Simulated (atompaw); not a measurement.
LDA (PW92) PAW (atompaw) dataset for Ra, scalar-relativistic all-electron reference.

atompaw 4.2.0.5 input, output lines left out:

```
Ra 88
LDA-PW scalarrelativistic loggrid 2001 logderivrange -4 5 226
7 7 6 4 0 0
7 0 1
7 1 0
6 2 0
0 0 0
c
c
c
c
c
c
v
c
c
c
c
v
v
c
c
c
v
c
2
3.00 2.70 2.35 2.05
y
0.15
n
n
y
0.9
n
custom rrkj gramschmidtortho sinc
3 0.5 vpsmatchnc
3.00
3.00
2.25
2.90
3.00
3.00
```

All-electron outer shells of the reference configuration (LDA (PW92), scalar-relativistic, ld1.x):

| shell | level (eV) | outermost node (bohr) | outermost maximum (bohr) |
| --- | --- | --- | --- |
| 6s | -40.93 | 0.86 | 1.51 |
| 6p | -22.37 | 0.98 | 1.82 |
| 7s | -7.96 | 1.98 | 3.80 |
| 6d | -6.33 | 1.22 | 2.85 |
| 7p | -4.78 | 2.50 | 5.00 |

(1) Does the generator finish with these settings?

Results:

(1) No. atompaw 4.2.0.5 stopped with "atompaw: The overlap operator has at least one negative eigenvalue!": the overlap operator built from these waves and projectors is not positive definite.

The atompaw run behind this lasted 8.6 s of wall time on one thread (processor not recorded).
